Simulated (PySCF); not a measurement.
Compound: Au(pzH)Br, C₃H₄AuBrN₂ (singlet state).
Bonds: Au1–N2, Au1–Br11, N2–C3, N2–N6, C3–C4, C4–C5, C5–N6. Hydrogens: H7 on C3; H8 on C4; H9 on C5; H10 on N6.

Method: PBE0-D3(BJ)/def2-SVP geometry optimisation, gas phase, def2 core potentials past Kr in PySCF.

(1) List the bond lengths, angles and torsions at this level.

## Answers

(1) 
```
    bond  length (Å)
  Au1–N2       2.061
Au1–Br11       2.374
   N2–C3       1.332
   N2–N6       1.334
   C3–C4       1.404
   C3–H7       1.087
   C4–C5       1.383
   C4–H8       1.086
   C5–N6       1.345
   C5–H9       1.088
  N6–H10       1.013
```

A selection of angles:
```
      angle  degrees
N2–Au1–Br11    179.7
  Au1–N2–C3    130.8
  Au1–N2–N6    122.8
   C3–N2–N6    106.3
   N2–C3–C4    110.1
   N2–C3–H7    120.0
   C4–C3–H7    129.9
   C3–C4–C5    104.9
   C3–C4–H8    127.8
   C5–C4–H8    127.3
   C4–C5–N6    106.8
   C4–C5–H9    131.8
   N6–C5–H9    121.4
   N2–N6–C5    111.9
  N2–N6–H10    119.4
  C5–N6–H10    128.8
```

Dihedral angles: Au1–N2–C3–C4 180° (antiperiplanar); Au1–N2–N6–C5 180° (antiperiplanar); N2–C3–C4–C5 0° (synperiplanar); C3–C4–C5–N6 0° (synperiplanar); C4–C5–N6–N2 0° (synperiplanar).

N6 (nitrogen bonded to C, N and H) is planar (angles 128.8°, 119.4° and 111.9°, sum 360.0°, 0.00 Å off the plane of its three neighbours). N2 (nitrogen bonded to Au, C and N) is planar (angles 130.8°, 122.8° and 106.3°, sum 360.0°, 0.00 Å off the plane of its three neighbours). The 7 heavy atoms lie in one plane (0.003 Å rms). The 2 C–C bonds span 1.383 Å (C4–C5) to 1.404 Å (C3–C4), a spread of 0.021 Å.

Point group: Cs (every atom within 0.08 Å of its image). No PBE0-D3(BJ)/def2-SVP frequencies stand behind this structure, so it isn't proved a minimum.

Timing: the PBE0-D3(BJ)/def2-SVP geometry optimisation behind this (11 atoms in its input) took 65 s (wall time) on one thread of AMD EPYC 9R45, with a peak memory of 0.65 GiB. The host was shared, so the time is rough.
